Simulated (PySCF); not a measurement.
PySCF input for FH5OSi3, SMILES F[SiH]1[SiH2]O[SiH2]1, PBE/def2-TZVP. Geometry: PBE-D3(BJ)/def2-SVP. This is a generated structure with no PubChem entry under its InChIKey; it may be hypothetical.

```python
import numpy as np
from pyscf import gto, scf, dft, lo
from pyscf.data import radii
from pyscf.prop.polarizability import rks as pol

mol = gto.M(
    atom='''
    F    -2.42047673   -0.54515489   -0.00000000
    Si   -1.09937553    0.44015184   -0.00000000
    Si    0.74936120   -0.05290474    1.40735678
    O     1.72820210   -0.11181060    0.00000000
    Si    0.74936120   -0.05290474   -1.40735678
    H    -1.60173722    1.86103497    0.00000000
    H     1.25933396    1.00487569    2.34789941
    H     0.72544348   -1.37535031    2.12484599
    H     0.72544348   -1.37535031   -2.12484599
    H     1.25933396    1.00487569   -2.34789942
    ''',
    basis='def2-TZVP',
    charge=0,
    spin=0,
    symmetry=True,
    max_memory=1600,
    verbose=4,
)
mf = dft.RKS(mol, xc='pbe').density_fit(auxbasis='def2-universal-jkfit')
mf.grids.level = 3
mf.conv_tol = 1e-10
mf.max_cycle = 100
mf.kernel()
mf.analyze()

# [left out here: the lines that compute and print the populations, bond orders and multipoles]
```

Log of the run:

```
PySCF version 2.14.0

[INPUT] verbose = 4
[INPUT] num. atoms = 10
[INPUT] num. electrons = 64
[INPUT] charge = 0
[INPUT] spin (= nelec alpha-beta = 2S) = 0
[INPUT] symmetry True subgroup None
[INPUT] Mole.unit = angstrom
[INPUT] Symbol           X                Y                Z      unit          X                Y                Z       unit  Magmom
[INPUT]  1 F     -2.420476730000  -0.545154890000   0.000000000000 AA   -4.574038110583  -1.030193437567   0.000000000000 Bohr   0.0
[INPUT]  2 Si    -1.099375530000   0.440151840000   0.000000000000 AA   -2.077518659749   0.831766430823   0.000000000000 Bohr   0.0
[INPUT]  3 Si     0.749361200000  -0.052904740000   1.407356780000 AA    1.416087436375  -0.099975469291   2.659518873750 Bohr   0.0
[INPUT]  4 O      1.728202100000  -0.111810600000   0.000000000000 AA    3.265828656898  -0.211291411823   0.000000000000 Bohr   0.0
[INPUT]  5 Si     0.749361200000  -0.052904740000  -1.407356780000 AA    1.416087436375  -0.099975469291  -2.659518873750 Bohr   0.0
[INPUT]  6 H     -1.601737220000   1.861034970000   0.000000000000 AA   -3.026844669322   3.516846401538   0.000000000000 Bohr   0.0
[INPUT]  7 H      1.259333960000   1.004875690000   2.347899410000 AA    2.379796283764   1.898939843333   4.436886852928 Bohr   0.0
[INPUT]  8 H      0.725443480000  -1.375350310000   2.124845990000 AA    1.370889496051  -2.599035411236   4.015376977980 Bohr   0.0
[INPUT]  9 H      0.725443480000  -1.375350310000  -2.124845990000 AA    1.370889496051  -2.599035411236  -4.015376977980 Bohr   0.0
[INPUT] 10 H      1.259333960000   1.004875690000  -2.347899420000 AA    2.379796283764   1.898939843333  -4.436886871825 Bohr   0.0

nuclear repulsion = 362.330831022851
point group symmetry = Cs
symmetry origin: [ 2.06688810e-09 -1.18107881e-09 -2.95269684e-10]
symmetry axis x: [ 1.00000000e+00 -1.61757338e-09 -3.10622741e-10]
symmetry axis y: [-1.61757338e-09 -1.00000000e+00 -1.65597099e-10]
[...]
MO #164 (A' #97), energy= 3.52270464449783 occ= 0
MO #165 (A' #98), energy= 3.91314416664309 occ= 0
MO #166 (A' #99), energy= 5.03390924289772 occ= 0
MO #167 (A' #100), energy= 5.03705535770959 occ= 0
MO #168 (A" #68), energy= 5.04498609893685 occ= 0
MO #169 (A' #101), energy= 5.07511809192198 occ= 0
MO #170 (A" #69), energy= 5.09061385679863 occ= 0
MO #171 (A' #102), energy= 5.11017161346127 occ= 0
MO #172 (A" #70), energy= 5.21445160700185 occ= 0
MO #173 (A' #103), energy= 6.01211009553633 occ= 0
MO #174 (A" #71), energy= 6.0257901819798 occ= 0
MO #175 (A" #72), energy= 6.03476961501707 occ= 0
MO #176 (A' #104), energy= 6.03841697018729 occ= 0
MO #177 (A' #105), energy= 6.14949657024934 occ= 0
MO #178 (A' #106), energy= 6.20042030805539 occ= 0
MO #179 (A" #73), energy= 6.23554910578768 occ= 0
MO #180 (A' #107), energy= 6.28958782297345 occ= 0
MO #181 (A" #74), energy= 6.3604265231876 occ= 0
MO #182 (A' #108), energy= 6.36360084298038 occ= 0
MO #183 (A' #109), energy= 6.42998534326067 occ= 0
MO #184 (A" #75), energy= 6.4386086189477 occ= 0
MO #185 (A' #110), energy= 6.68696891013183 occ= 0
MO #186 (A" #76), energy= 6.72871801343717 occ= 0
MO #187 (A' #111), energy= 6.73023766668078 occ= 0
MO #188 (A" #77), energy= 6.74190324701147 occ= 0
MO #189 (A' #112), energy= 6.7455628329898 occ= 0
MO #190 (A" #78), energy= 6.77293869764158 occ= 0
MO #191 (A' #113), energy= 6.79033479989969 occ= 0
MO #192 (A" #79), energy= 6.81848592149448 occ= 0
MO #193 (A' #114), energy= 7.04903167974149 occ= 0
MO #194 (A' #115), energy= 8.14290732060755 occ= 0
MO #195 (A" #80), energy= 8.14544930697894 occ= 0
MO #196 (A" #81), energy= 8.38394184493764 occ= 0
MO #197 (A' #116), energy= 8.39544129188279 occ= 0
MO #198 (A' #117), energy= 8.53380096542975 occ= 0
MO #199 (A' #118), energy= 10.458431319575 occ= 0
MO #200 (A" #82), energy= 10.6642983305707 occ= 0
MO #201 (A' #119), energy= 10.795832855263 occ= 0
MO #202 (A' #120), energy= 43.172310637742 occ= 0
MO #203 (A' #121), energy= 56.4237292717133 occ= 0
 ** Mulliken pop on meta-lowdin orthogonal AOs  **
 ** Mulliken pop  **
pop of  0 F 1s            1.99995
pop of  0 F 2s            1.85278
pop of  0 F 3s            0.00131
pop of  0 F 4s            0.00049
pop of  0 F 5s            0.00004
pop of  0 F 2px           1.81231
pop of  0 F 2py           1.86858
pop of  0 F 2pz           1.92042
pop of  0 F 3px           0.00166
pop of  0 F 3py           0.00236
pop of  0 F 3pz           0.00321
pop of  0 F 4px           0.00048
pop of  0 F 4py           0.00033
pop of  0 F 4pz           0.00009
pop of  0 F 3dxy          0.00291
pop of  0 F 3dyz          0.00060
pop of  0 F 3dz^2         0.00101
pop of  0 F 3dxz          0.00105
pop of  0 F 3dx2-y2       0.00169
pop of  0 F 4dxy          0.00055
pop of  0 F 4dyz          0.00011
pop of  0 F 4dz^2         0.00020
pop of  0 F 4dxz          0.00017
pop of  0 F 4dx2-y2       0.00028
pop of  0 F 4f-3          0.00009
pop of  0 F 4f-2          0.00003
pop of  0 F 4f-1          0.00002
pop of  0 F 4f+0          0.00002
pop of  0 F 4f+1          0.00004
pop of  0 F 4f+2          0.00000
pop of  0 F 4f+3          0.00005
pop of  1 Si 1s           1.99998
pop of  1 Si 2s           1.99958
pop of  1 Si 3s           1.14286
pop of  1 Si 4s           0.00539
pop of  1 Si 5s           0.00044
pop of  1 Si 2px          1.99979
pop of  1 Si 2py          1.99979
pop of  1 Si 2pz          1.99980
pop of  1 Si 3px          0.62654
pop of  1 Si 3py          0.70601
pop of  1 Si 3pz          0.90448
pop of  1 Si 4px          0.01198
pop of  1 Si 4py          0.00998
pop of  1 Si 4pz          0.00619
pop of  1 Si 5px          0.00119
pop of  1 Si 5py          0.00078
pop of  1 Si 5pz          0.00019
pop of  1 Si 6px          0.00010
pop of  1 Si 6py          0.00010
pop of  1 Si 6pz          0.00004
pop of  1 Si 3dxy         0.00578
pop of  1 Si 3dyz         0.00387
pop of  1 Si 3dz^2        0.00620
pop of  1 Si 3dxz         0.01729
pop of  1 Si 3dx2-y2      0.01589
pop of  1 Si 4dxy         0.00400
pop of  1 Si 4dyz         0.00040
pop of  1 Si 4dz^2        0.00101
pop of  1 Si 4dxz         0.00185
pop of  1 Si 4dx2-y2      0.00272
pop of  1 Si 4f-3         0.00094
pop of  1 Si 4f-2         0.00034
pop of  1 Si 4f-1         0.00044
pop of  1 Si 4f+0         0.00052
pop of  1 Si 4f+1         0.00121
pop of  1 Si 4f+2         0.00024
pop of  1 Si 4f+3         0.00114
pop of  2 Si 1s           1.99998
pop of  2 Si 2s           1.99958
pop of  2 Si 3s           1.10541
pop of  2 Si 4s           0.00447
pop of  2 Si 5s           0.00039
pop of  2 Si 2px          1.99979
pop of  2 Si 2py          1.99980
pop of  2 Si 2pz          1.99979
pop of  2 Si 3px          0.71777
pop of  2 Si 3py          0.88456
pop of  2 Si 3pz          0.65196
pop of  2 Si 4px          0.00872
pop of  2 Si 4py          0.00860
pop of  2 Si 4pz          0.00841
pop of  2 Si 5px          0.00082
pop of  2 Si 5py          0.00055
pop of  2 Si 5pz          0.00084
pop of  2 Si 6px          0.00006
pop of  2 Si 6py          0.00007
pop of  2 Si 6pz          0.00013
pop of  2 Si 3dxy         0.00550
pop of  2 Si 3dyz         0.01509
pop of  2 Si 3dz^2        0.01079
pop of  2 Si 3dxz         0.00817
pop of  2 Si 3dx2-y2      0.00898
pop of  2 Si 4dxy         0.00081
pop of  2 Si 4dyz         0.00301
pop of  2 Si 4dz^2        0.00058
pop of  2 Si 4dxz         0.00248
pop of  2 Si 4dx2-y2      0.00155
pop of  2 Si 4f-3         0.00026
pop of  2 Si 4f-2         0.00033
pop of  2 Si 4f-1         0.00096
pop of  2 Si 4f+0         0.00061
pop of  2 Si 4f+1         0.00040
pop of  2 Si 4f+2         0.00127
pop of  2 Si 4f+3         0.00010
pop of  3 O 1s            1.99993
pop of  3 O 2s            1.68684
pop of  3 O 3s            0.00125
pop of  3 O 4s            0.00099
pop of  3 O 5s            0.00010
pop of  3 O 2px           1.75091
pop of  3 O 2py           1.79138
pop of  3 O 2pz           1.51160
pop of  3 O 3px           0.00449
pop of  3 O 3py           0.00551
pop of  3 O 3pz           0.00130
pop of  3 O 4px           0.00090
pop of  3 O 4py           0.00029
pop of  3 O 4pz           0.00121
pop of  3 O 3dxy          0.00293
pop of  3 O 3dyz          0.00002
pop of  3 O 3dz^2         0.00119
pop of  3 O 3dxz          0.00389
pop of  3 O 3dx2-y2       0.00320
pop of  3 O 4dxy          0.00047
pop of  3 O 4dyz          0.00004
pop of  3 O 4dz^2         0.00017
pop of  3 O 4dxz          0.00057
pop of  3 O 4dx2-y2       0.00054
pop of  3 O 4f-3          0.00004
pop of  3 O 4f-2          0.00000
pop of  3 O 4f-1          0.00013
pop of  3 O 4f+0          0.00017
pop of  3 O 4f+1          0.00027
pop of  3 O 4f+2          0.00005
pop of  3 O 4f+3          0.00005
pop of  4 Si 1s           1.99998
pop of  4 Si 2s           1.99958
pop of  4 Si 3s           1.10541
pop of  4 Si 4s           0.00447
pop of  4 Si 5s           0.00039
pop of  4 Si 2px          1.99979
pop of  4 Si 2py          1.99980
pop of  4 Si 2pz          1.99979
pop of  4 Si 3px          0.71777
pop of  4 Si 3py          0.88456
pop of  4 Si 3pz          0.65196
pop of  4 Si 4px          0.00872
pop of  4 Si 4py          0.00860
pop of  4 Si 4pz          0.00841
pop of  4 Si 5px          0.00082
pop of  4 Si 5py          0.00055
pop of  4 Si 5pz          0.00084
pop of  4 Si 6px          0.00006
pop of  4 Si 6py          0.00007
pop of  4 Si 6pz          0.00013
pop of  4 Si 3dxy         0.00550
pop of  4 Si 3dyz         0.01509
pop of  4 Si 3dz^2        0.01079
pop of  4 Si 3dxz         0.00817
pop of  4 Si 3dx2-y2      0.00898
pop of  4 Si 4dxy         0.00081
pop of  4 Si 4dyz         0.00301
pop of  4 Si 4dz^2        0.00058
pop of  4 Si 4dxz         0.00248
pop of  4 Si 4dx2-y2      0.00155
pop of  4 Si 4f-3         0.00026
pop of  4 Si 4f-2         0.00033
pop of  4 Si 4f-1         0.00096
pop of  4 Si 4f+0         0.00061
pop of  4 Si 4f+1         0.00040
pop of  4 Si 4f+2         0.00127
pop of  4 Si 4f+3         0.00010
pop of  5 H 1s            1.05941
pop of  5 H 2s            0.00369
pop of  5 H 3s            0.00081
pop of  5 H 2px           0.00074
pop of  5 H 2py           0.00273
pop of  5 H 2pz           0.00004
pop of  6 H 1s            1.06601
pop of  6 H 2s            0.00363
pop of  6 H 3s            0.00090
pop of  6 H 2px           0.00065
pop of  6 H 2py           0.00179
pop of  6 H 2pz           0.00124
pop of  7 H 1s            1.06981
pop of  7 H 2s            0.00371
pop of  7 H 3s            0.00102
pop of  7 H 2px           0.00009
pop of  7 H 2py           0.00300
pop of  7 H 2pz           0.00073
pop of  8 H 1s            1.06981
pop of  8 H 2s            0.00371
pop of  8 H 3s            0.00102
pop of  8 H 2px           0.00009
pop of  8 H 2py           0.00300
pop of  8 H 2pz           0.00073
pop of  9 H 1s            1.06601
pop of  9 H 2s            0.00363
pop of  9 H 3s            0.00090
pop of  9 H 2px           0.00065
pop of  9 H 2py           0.00179
pop of  9 H 2pz           0.00124
 [note: PySCF takes these on meta-Lowdin orbitals]
 ** Mulliken atomic charges  **
charge of    0F =     -0.47281
charge of    1Si =      0.52095
charge of    2Si =      0.54744
charge of    3O =     -0.77044
charge of    4Si =      0.54744
charge of    5H =     -0.06742
charge of    6H =     -0.07423
charge of    7H =     -0.07836
charge of    8H =     -0.07836
charge of    9H =     -0.07423
Dipole moment(X, Y, Z, Debye):  0.10540,  0.71985, -0.00000
Mulliken charges [-0.2917  0.3204  0.223  -0.3807  0.223  -0.0207 -0.0198 -0.0169 -0.0169
 -0.0198] spin [0. 0. 0. 0. 0. 0. 0. 0. 0. 0.]
lowdin charges [-0.021   0.037   0.0876 -0.0427  0.0876 -0.0277 -0.0304 -0.0301 -0.0301
 -0.0304] spin [0. 0. 0. 0. 0. 0. 0. 0. 0. 0.]
meta_lowdin charges [-0.4728  0.5209  0.5474 -0.7704  0.5474 -0.0674 -0.0742 -0.0784 -0.0784
 -0.0742] spin [0. 0. 0. 0. 0. 0. 0. 0. 0. 0.]
IAO charges [-0.509   0.5969  0.6403 -0.8452  0.6403 -0.0986 -0.1039 -0.1084 -0.1084
 -0.1039] spin [0. 0. 0. 0. 0. 0. 0. 0. 0. 0.]
bond order F1-Si2: Mayer 1.082, Wiberg (Lowdin) 1.702
bond order Si2-Si3: Mayer 0.899, Wiberg (Lowdin) 1.061
bond order Si2-O4: Mayer 0.055, Wiberg (Lowdin) 0.179
bond order Si3-O4: Mayer 1.099, Wiberg (Lowdin) 1.481
bond order Si2-Si5: Mayer 0.899, Wiberg (Lowdin) 1.061
bond order Si3-Si5: Mayer 0.125, Wiberg (Lowdin) 0.404
bond order O4-Si5: Mayer 1.099, Wiberg (Lowdin) 1.481
bond order Si2-H6: Mayer 0.887, Wiberg (Lowdin) 0.921
bond order Si3-H7: Mayer 0.907, Wiberg (Lowdin) 0.941
bond order Si3-H8: Mayer 0.911, Wiberg (Lowdin) 0.941
bond order Si5-H9: Mayer 0.911, Wiberg (Lowdin) 0.941
bond order Si5-H10: Mayer 0.907, Wiberg (Lowdin) 0.941
dipole / D [ 0.1054  0.7198 -0.    ] traceless quadrupole (Buckingham) / D A [[-7.5066 -2.4215 -0.    ]
 [-2.4215  1.694  -0.    ]
 [-0.     -0.      5.8125]]
ESP charges [-0.2133  0.2213  0.2313 -0.2916  0.2313 -0.0354 -0.0424 -0.0294 -0.0294
 -0.0424]
Isotropic polarizability 85.7428725443
Polarizability anisotropy 20.417535373
```

The calculation finished and met its thresholds.
